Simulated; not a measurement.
C2H5NOSi, SMILES `C=C1O[SiH]1N`. Charge 0, multiplicity 1.

```xyz
10

C    -0.953   -0.691    1.882
C    -0.515   -0.032    0.827
O    -1.268    0.611   -0.190
Si    0.377    0.735   -0.499
N     1.098   -0.093   -1.773
H    -2.014   -0.796    2.081
H    -0.246   -1.136    2.570
H     0.954    2.089   -0.441
H     0.912   -1.058   -1.987
H     1.654    0.371   -2.470
```

Problem. What are the harmonic wavenumbers in cm⁻¹ at PBE0-D4/def2-TZVP (finite differences of forces, unscaled)? (An estimate is asked.)

Solution. The program gave: 136, 223, 290, 325, 372, 401, 634, 685, 697, 729, 776, 848, 897, 909, 997, 1125, 1410, 1574, 1762, 2286, 3161, 3261, 3625, 3727.

Problem. Is this a minimum?

Solution. Yes, all 24 modes are real.

Problem. Give the ideal-gas thermochemistry at 298.15 K and 1 bar (rigid rotor, harmonic oscillator; point group C1, symmetry number 1).

Solution. Zero-point energy 184.5 kJ/mol; H(298) − E = 203.6 kJ/mol; entropy 322.1 J/(mol·K), of which translation 164.6, rotation 108.5, vibration 49.1; G(298) − E = 107.5 kJ/mol.

Wall-clock times of runs on this molecule (10 atoms): PBE0-D4/def2-TZVP relaxation, 28 s; PBE0-D4/def2-TZVP vibrational analysis, 91 s. They ran on 4 threads of Arm Neoverse V2. The hosts were shared with other jobs. The program was a development build.
